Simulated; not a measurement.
Harmonic frequencies (cm⁻¹) at PBE0-D4/def2-TZVP from the program: 69, 110, 179, 277, 530, 549, 642, 699, 705, 747, 1190, 1426, 1439, 2101, 3032, 3110, 3149, 3455.

Question: Which molecule is it?
A. `C#[C][Al][CH3]`•
B. `[O][Si](O)(O)O`•
C. `CC[O]`•
D. `C=[CH][SnH][Cl]`•

Answer: A.

Wall times of runs on species here: PBE0-D4/def2-TZVP vibrational analysis (4 runs), 57 s to 3.5 min each. They ran on 2 to 4 threads of Arm Neoverse V2 or Intel Xeon 6975P-C (where recorded). Some shared hosts; development build.
